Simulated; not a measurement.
Reactions of C$_{2}$H$_{6}$FIn, SMILES `C[CH](F)[InH2]`.

Calculated with an electronic-structure code (gas phase, PBE0-D4/def2-TZVP geometries, no zero-point term in ΔE). CCSD(T)/CBS adds triple-zeta CCSD(T) − MP2 to the extrapolated MP2 energy (def2 sets, frozen cores). This one scheme is used for every species. Functionals use def2-TZVPP. def2 core potentials past Kr. For As, I, In, Ti outer-core shells are correlated without core-valence functions, which leaves a few kJ/mol of doubt a bond. Scalar relativity is left out up to krypton. Each species was taken in one conformer, which may not be the lowest. Close contacts that the SMILES don't draw, and that count in the energies: S···B 2.08 Å in `B[SiH](F)S`; S···B 2.09 Å in `B[SiH](F)[S][InH2]`.

```
                                                                                 reaction  ωB97M-V (kJ/mol)  PBE0-D4 (kJ/mol)  CCSD(T)/CBS(def2) (kJ/mol)
                                         `C[CH](F)[InH2]` + CH₃NH₂ → `CNC(C)F` + `[InH3]`               -38               -37                         -27
                                       `C[CH](F)[InH2]` + arsine → `[AsH2][InH2]` + `CCF`              -120              -127                        -123
`C[CH](F)[InH2]` + `[OH][Ti]([F])([SH])[Cl]` → `C[O][Ti]([F])([SH])[Cl]` + `F[CH2][InH2]`                44                41                          43
                                            `C[CH](F)[InH2]` + H₂O → `[OH][InH2]` + `CCF`               -86               -83                         -87
                                            `C[CH](F)[InH2]` + HCl → `[Cl][InH2]` + `CCF`              -179              -180                        -178
                                        `C[CH](F)[InH2]` + CH₃NH₂ → `C[NH][InH2]` + `CCF`               -64               -64                         -71
                                     `C[CH](F)[InH2]` + `CBCO` → `CBCOC` + `F[CH2][InH2]`                41                42                          46
                                          `C[CH](F)[InH2]` + CH₃OH → `COC(C)F` + `[InH3]`               -32               -29                         -20
                                              `C[CH](F)[InH2]` + HI → `[InH2][I]` + `CCF`              -202              -208                        -208
                           `C[CH](F)[InH2]` + `B[SiH](F)S` → `B[SiH](F)[S][InH2]` + `CCF`              -177              -183                        -193
```

Largest T1 diagnostic: 0.025, for `[OH][Ti]([F])([SH])[Cl]`, so its coupled-cluster energy is less sure.

Wall times of runs on species here (2 to 14 atoms): PBE0-D4/def2-TZVPP single point (23 runs), 0.2 to 7.5 s each on 2 to 4 threads, plus one NVIDIA H100 GPU for one of the runs; wB97M-V/def2-TZVPP single point (23 runs), 0.55 to 25 s each on 2 to 4 threads, plus one NVIDIA H100 GPU for one of the runs; CCSD(T)/def2-TZVPP single point (23 runs), 0.25 s to 12 min each on 2 to 4 threads, plus one NVIDIA H100 GPU for 2 of the runs; PBE0-D4/def2-TZVP vibrational analysis (19 runs), 0.8 s to 3.6 min each on 2 to 4 threads. They ran on various AMD EPYC, Arm Neoverse and Intel Xeon processors (where recorded). Some hosts and some GPUs were shared with other jobs. The program was a development build.
